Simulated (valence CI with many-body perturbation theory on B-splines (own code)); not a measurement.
**Ra74+: calculated level list**

Computed by relativistic CI+MBPT: four valence electrons over a frozen Dirac-Fock core [Ne], a basis of 11 s, 11 p, 10 d, 8 f, 5 g, 2 h functions for each j, with the one-electron correlation potential Σ1 (screened to all orders), the two-electron term Σ2, the three-electron term Σ3, Breit, model QED; selected single and double excitations, second order for the rest, scaled by the run's own slope (own B-spline code, finite nucleus).

The last digits are not significant, and no measured levels were compared; by estimate large intervals hold to a few tenths of a per cent, small ones and those within an open d or f shell to about a per cent. Among the levels kept, up to 590 cm⁻¹ of a level comes from second order outside the variational space, and about a tenth of that is noise between levels of different J, which matters for small intervals.

Levels 46 to 90 of 165, with energies above the lowest level, (3s^2 3p1/2^2) J=0. "Leading %" is the weight of the configuration and term that name the level; weights of strongly mixed levels are sums over their largest components and can fall short. In the jj column 3d3/2^4 stands for four electrons in 3d with j = 3/2.

| No. | Configuration | Term | J | E (eV) | Leading % | Second component | g | Leading jj |
| --- | --- | --- | --- | --- | --- | --- | --- | --- |
| 46 | 3s2 3d2 | 3F | 2 | 2275.3 | 43 | 16 % 3s2 3d2 1D | 0.849 | 3s^2 3d3/2^2 (60 %) |
| 47 | 3s 3p2 3d | 5D | 4 | 2301.0 | 46 | 35 % 3s 3p2 3d 5F | 1.372 | 3s 3p1/2 3p3/2 3d5/2 (99 %) |
| 48 | 3s2 3d2 | 3P | 0 | 2306.8 | 43 | 26 % 3s 3p2 3d 3P |  | 3s^2 3d3/2^2 (66 %) |
| 49 | 3s 3p2 3d | 3P | 2 | 2327.3 | 34 | 16 % 3s 3p2 3d 5P | 1.345 | 3s 3p1/2 3p3/2 3d5/2 (97 %) |
| 50 | 3s 3p2 3d | 3G | 5 | 2329.6 | 63 | 37 % 3s 3p2 3d 5F | 1.254 | 3s 3p1/2 3p3/2 3d5/2 (100 %) |
| 51 | 3s 3p2 3d | 3F | 3 | 2338.6 | 40 | 30 % 3s 3p2 3d 5P | 1.296 | 3s 3p1/2 3p3/2 3d5/2 (98 %) |
| 52 | 3s 3p2 3d | 3D | 3 | 2352.0 | 61 | 11 % 3s 3p2 3d 5D | 1.276 | 3s 3p1/2 3p3/2 3d5/2 (97 %) |
| 53 | 3s 3p2 3d | 3P | 1 | 2353.9 | 35 | 28 % 3s 3p2 3d 3D | 1.159 | 3s 3p1/2 3p3/2 3d5/2 (98 %) |
| 54 | 3s 3p2 3d | 3F | 4 | 2356.9 | 42 | 33 % 3s 3p2 3d 1G | 1.167 | 3s 3p1/2 3p3/2 3d5/2 (95 %) |
| 55 | 3s 3p2 3d | 1D | 2 | 2361.4 | 34 | 14 % 3s 3p2 3d 3P | 1.108 | 3s 3p1/2 3p3/2 3d5/2 (94 %) |
| 56 | 3s 3p2 3d | 3D | 3 | 2370.1 | 39 | 13 % 3s 3p2 3d 1F | 1.181 | 3s 3p1/2 3p3/2 3d5/2 (88 %) |
| 57 | 3s 3p2 3d | 3F | 4 | 2373.6 | 52 | 26 % 3s 3p2 3d 3G | 1.145 | 3s 3p1/2 3p3/2 3d5/2 (87 %) |
| 58 | 3s 3p2 3d | 3D | 1 | 2376.7 | 35 | 21 % 3s 3p2 3d 1P | 0.981 | 3s 3p1/2 3p3/2 3d5/2 (89 %) |
| 59 | 3s 3p 3d2 | 5G° | 2 | 2391.7 | 19 | 12 % 3p3 3d 3D° | 0.840 | 3p1/2^2 3p3/2 3d3/2 (50 %) |
| 60 | 3s 3p2 3d | 3S | 1 | 2392.2 | 26 | 25 % 3s 3p2 3d 3P | 1.274 | 3s 3p1/2 3p3/2 3d5/2 (91 %) |
| 61 | 3s 3p2 3d | 1F | 3 | 2393.2 | 35 | 29 % 3s 3p2 3d 3F | 1.096 | 3s 3p1/2 3p3/2 3d5/2 (84 %) |
| 62 | 3s 3p2 3d | 3D | 2 | 2393.3 | 17 | 15 % 3s 3p2 3d 1D | 1.168 | 3s 3p1/2 3p3/2 3d5/2 (77 %) |
| 63 | 3s 3p2 3d | 3P | 0 | 2395.4 | 50 | 41 % 3s 3p2 3d 1S |  | 3s 3p1/2 3p3/2 3d5/2 (92 %) |
| 64 | 3s 3p2 3d | 3D | 2 | 2405.3 | 33 | 26 % 3s 3p2 3d 3P | 1.163 | 3s 3p1/2 3p3/2 3d5/2 (98 %) |
| 65 | 3p3 3d | 3P° | 0 | 2411.1 | 49 | 18 % 3p3 3d 5D° |  | 3p1/2^2 3p3/2 3d3/2 (76 %) |
| 66 | 3p3 3d | 3F° | 3 | 2418.1 | 19 | 16 % 3p3 3d 3G° | 1.025 | 3p1/2^2 3p3/2 3d3/2 (68 %) |
| 67 | 3p3 3d | 3D° | 1 | 2419.6 | 32 | 24 % 3p3 3d 3P° | 1.044 | 3p1/2^2 3p3/2 3d3/2 (87 %) |
| 68 | 3s 3p 3d2 | 5G° | 2 | 2419.8 | 36 | 20 % 3s 3p 3d2 3F° | 0.700 | 3s 3p1/2 3d3/2^2 (63 %) |
| 69 | 3s 3p 3d2 | 5G° | 3 | 2439.1 | 18 | 12 % 3s 3p 3d2 3G° | 1.001 | 3s 3p1/2 3d3/2^2 (70 %) |
| 70 | 3s2 3d2 | 3F | 3 | 2441.2 | 71 | 10 % 3s 3p2 3d 3F | 1.069 | 3s^2 3d3/2 3d5/2 (71 %) |
| 71 | 3s2 3d2 | 1G | 4 | 2452.6 | 63 | 21 % 3s2 3d2 3F | 1.055 | 3s^2 3d3/2 3d5/2 (84 %) |
| 72 | 3s2 3d2 | 3P | 2 | 2453.7 | 38 | 20 % 3s2 3d2 1D | 1.159 | 3s^2 3d3/2 3d5/2 (74 %) |
| 73 | 3s2 3d2 | 3P | 1 | 2459.2 | 79 | 8 % 3s 3p2 3d 3P | 1.467 | 3s^2 3d3/2 3d5/2 (79 %) |
| 74 | 3s 3p 3d2 | 5D° | 0 | 2475.7 | 38 | 37 % 3s 3p 3d2 3P° |  | 3s 3p1/2 3d3/2^2 (76 %) |
| 75 | 3s 3p 3d2 | 3D° | 1 | 2477.4 | 39 | 30 % 3s 3p 3d2 5F° | 0.600 | 3s 3p1/2 3d3/2^2 (96 %) |
| 76 | 3s 3p 3d2 | 3P° | 1 | 2486.1 | 28 | 18 % 3s 3p 3d2 5D° | 1.264 | 3s 3p1/2 3d3/2^2 (91 %) |
| 77 | 3s 3p 3d2 | 3D° | 2 | 2489.0 | 26 | 16 % 3s 3p 3d2 5F° | 1.123 | 3s 3p1/2 3d3/2^2 (86 %) |
| 78 | 3p3 3d | 3F° | 4 | 2592.7 | 39 | 19 % 3p3 3d 5D° | 1.209 | 3p1/2^2 3p3/2 3d5/2 (79 %) |
| 79 | 3s 3p 3d2 | 5G° | 3 | 2597.4 | 27 | 19 % 3s 3p 3d2 5F° | 1.105 | 3s 3p1/2 3d3/2 3d5/2 (88 %) |
| 80 | 3p3 3d | 3P° | 2 | 2598.8 | 10 | 10 % 3p3 3d 1D° | 1.221 | 3s 3p1/2 3d3/2 3d5/2 (51 %) |
| 81 | 3s 3p 3d2 | 5D° | 1 | 2610.7 | 35 | 32 % 3s 3p 3d2 5P° | 1.742 | 3s 3p1/2 3d3/2 3d5/2 (95 %) |
| 82 | 3s2 3d2 | 3F | 4 | 2611.6 | 73 | 24 % 3s2 3d2 1G | 1.172 | 3s^2 3d5/2^2 (97 %) |
| 83 | 3s 3p 3d2 | 5G° | 4 | 2612.4 | 37 | 19 % 3s 3p 3d2 3G° | 1.115 | 3s 3p1/2 3d3/2 3d5/2 (93 %) |
| 84 | 3s 3p 3d2 | 5D° | 2 | 2615.1 | 16 | 9 % 3p3 3d 3P° | 1.203 | 3s 3p1/2 3d3/2 3d5/2 (59 %) |
| 85 | 3s2 3d2 | 1D | 2 | 2624.2 | 46 | 45 % 3s2 3d2 3P | 1.193 | 3s^2 3d5/2^2 (97 %) |
| 86 | 3p3 3d | 3D° | 3 | 2625.6 | 21 | 11 % 3p3 3d 1F° | 1.190 | 3p1/2^2 3p3/2 3d5/2 (65 %) |
| 87 | 3s 3p 3d2 | 3G° | 3 | 2635.2 | 42 | 17 % 3s 3p 3d2 3F° | 0.993 | 3s 3p1/2 3d3/2 3d5/2 (98 %) |
| 88 | 3s 3p 3d2 | 3G° | 5 | 2636.6 | 34 | 30 % 3s 3p 3d2 3H° | 1.105 | 3s 3p1/2 3d3/2 3d5/2 (99 %) |
| 89 | 3s 3p 3d2 | 3H° | 4 | 2640.0 | 48 | 20 % 3s 3p 3d2 1G° | 0.929 | 3s 3p1/2 3d3/2 3d5/2 (96 %) |
| 90 | 3p3 3d | 3P° | 1 | 2640.5 | 21 | 20 % 3p3 3d 1P° | 1.161 | 3p1/2^2 3p3/2 3d5/2 (75 %) |

Timing: a run of the calculation behind this took 1.8 min of wall time on one thread of Arm Neoverse V2. The host was shared with other jobs, which can slow a run.
